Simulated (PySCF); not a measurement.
## Finite-field polarisability of Zn⁺ (zinc, charge +1)

[Ar] 3d10 4s1, 2S determinant. Computed with PySCF 2.14 in ANO-RCC-VTZP (6s5p3d2f1g, 59 functions), with scalar relativity by spin-free X2C-1e. Frozen: [Ar]. Energy changes in a uniform field (μhartree):

```
axis  F (au)        HF       MP2      CCSD   CCSD(T)
   x  0.0029   -98.471   -75.898   -81.776   -80.425
   x  0.0058  -393.620  -303.607  -326.991  -321.599
```

(1) Derive α along x at CCSD(T) from the two fields.

(2) And the mean polarisability at each level?

The basis has no added diffuse functions, which lowers α.

Answers

(1) With ΔE = −αF²/2 − γF⁴/24, α = −(16 ΔE(F) − ΔE(2F))/(6F²) = 19.13 bohr³.

(2) HF 23.42, MP2 18.05, CCSD 19.45, CCSD(T) 19.13 bohr³.
